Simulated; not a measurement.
Reactions of `C[CH2][Al]([OH])[F]`.

Calculated with an electronic-structure code (gas phase, PBE0-D4/def2-TZVP geometries, no zero-point term in ΔE). CCSD(T)/CBS is the MP2 limit (def2-TZVPP, def2-QZVPP) plus CCSD(T) − MP2 in def2-TZVPP, frozen cores. This one scheme is used for every species. Functionals use def2-TZVPP. For Br outer-core shells are correlated without core-valence functions, which leaves a few kJ/mol of doubt a bond. Scalar relativity is left out up to krypton. Each species was taken in one conformer, which may not be the lowest.

```tsv
reaction	CCSD(T)/CBS(def2) (kcal/mol)
`C[CH2][Al]([OH])[F]` + NH₃ → `[NH2][Al]([OH])[F]` + ethane	-22.3
`C[CH2][Al]([OH])[F]` + CH₃OH → `C[O][Al]([OH])[F]` + ethane	?
`C[CH2][Al]([OH])[F]` + `NCS[SiH3]` → `CNCS[SiH3]` + `[CH3][Al]([OH])[F]`	-0.7
`C[CH2][Al]([OH])[F]` + HBr → `[OH][Al]([F])[Br]` + ethane	?
`C[CH2][Al]([OH])[F]` + H₂ → `[CH3][Al]([OH])[F]` + CH₄	-20.6
`C[CH2][Al]([OH])[F]` + `CC(C)N` → `CNC(C)C` + `[CH3][Al]([OH])[F]`	3.5
```

Fill in the missing values. (Best estimate.)

The program gave: `C[CH2][Al]([OH])[F]` + CH₃OH → `C[O][Al]([OH])[F]` + ethane: -32.3 kcal/mol; `C[CH2][Al]([OH])[F]` + HBr → `[OH][Al]([F])[Br]` + ethane: -39.2 kcal/mol.

Largest T1 diagnostic: 0.012, for `C[O][Al]([OH])[F]`.

Wall times of runs on species here (2 to 16 atoms): PBE0-D4/def2-TZVPP single point (15 runs), 0.05 to 4.1 s each; PBE0-D4/def2-TZVP vibrational analysis (14 runs), 0.15 s to 4 min each. They ran on 2 to 4 threads of various AMD EPYC, Arm Neoverse and Intel Xeon processors (where recorded). Some hosts were shared with other jobs. The program was a development build.
